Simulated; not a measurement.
C2H10N2Si can be A, `CC(N)[SiH2]N`, or B, `CN[SiH](C)N`.

Isolated molecules relaxed with PBE0-D4/def2-TZVP; ΔE leaves out vibrations. CCSD(T)/CBS is the MP2 limit (def2-TZVPP, def2-QZVPP) plus CCSD(T) − MP2 in def2-TZVPP, frozen cores. Functionals use def2-TZVPP. B3LYP here is the variant with VWN-RPA as its local correlation; programs differ in this. Each species was taken in one conformer, which may not be the lowest.

Task: Which is lower in electronic energy at CCSD(T)/CBS, and by how much? (Best estimate.)

Result: the program gave: B, by 115.2 kJ/mol.

Task: Give E(B) − E(A) in kJ/mol with B3LYP-D4, r2SCAN-D4, CCSD/def2-TZVPP, B3LYP, MP2/def2-TZVPP, PBE0-D4, ωB97M-V. (An estimate is asked.)

Result: The calculation gave: B3LYP-D4 -118.0, r2SCAN-D4 -118.5, CCSD/def2-TZVPP -115.3, B3LYP -118.8, MP2/def2-TZVPP -116.5, PBE0-D4 -113.3, ωB97M-V -115.8. None reverses the order clearly.

Largest T1 diagnostic: 0.010.

From PBE to PBE0 (25 % exact exchange), in def2-TZVPP and without D4, E(B) − E(A) moves by −3.5 kJ/mol. In def2-TZVPP, CCSD(T) changes the Hartree–Fock value by +10.9 kJ/mol (the triples alone add +1.8 kJ/mol) and MP2 changes it by +7.9 kJ/mol.

Wall times of runs on species here (15 atoms): PBE0-D4/def2-TZVPP single point (2 runs), 3.2 to 3.7 s each; CCSD(T)/def2-TZVPP single point (2 runs), 12 to 14 min each. They ran on 4 threads of Arm Neoverse V2. The hosts were shared, so the times are rough. The program was a development build.
